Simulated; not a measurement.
Values are calculated unless marked as measured or tabulated.
Be, configuration [He] 2s2 (the NIST ground configuration).

Level of theory: scalar-relativistic Kohn-Sham, exchange-only PBE, spin-polarised, spherical densities, finite nucleus; Fermi nuclear charge, rms radius 2.519 fm (a radial shooting solver on a logarithmic mesh with Libxc functionals).

Energy parts (hartree):
total: -14.54797
kinetic: 14.55342
electron-nucleus: -33.61502
Hartree: 7.14190
exchange: -2.62827

Orbitals (lengths in bohr, moments of r in powers of bohr; <r^-3> diverges for s and p1/2):
| orbital | occ. | eigenvalue (hartree) | <r^-3> | <r^2> | <1/r> |
|---|---|---|---|---|---|
| 1s | 2 | -3.87944 | - | 0.2426 | 3.661 |
| 2s | 2 | -0.18173 | - | 8.524 | 0.5413 |

The highest occupied level is 2s at -4.945 eV. The density falls to 0.001 e/bohr^3 at r = 4.15 bohr. Summed over all electrons, <r^2> = 17.53 bohr^2, which gives a Langevin (diamagnetic) susceptibility term of -13.9 x 10^-6 cm^3/mol. For comparison, the ionisation energy in NIST's Atomic Spectra Database is 9.323 eV (measured). In exact Kohn-Sham theory the highest level is minus the ionisation energy, but local and semilocal functionals leave it too shallow, through self-interaction and a potential that decays too fast; potentials with the right tail come closer. The electron density at the nucleus is 36.12 e/bohr^3 (large components only).

Empty levels of this run are not shown, since the potential may be unsettled where no density lies.

Cost: the run behind this took 0.13 s on one thread (processor not recorded).
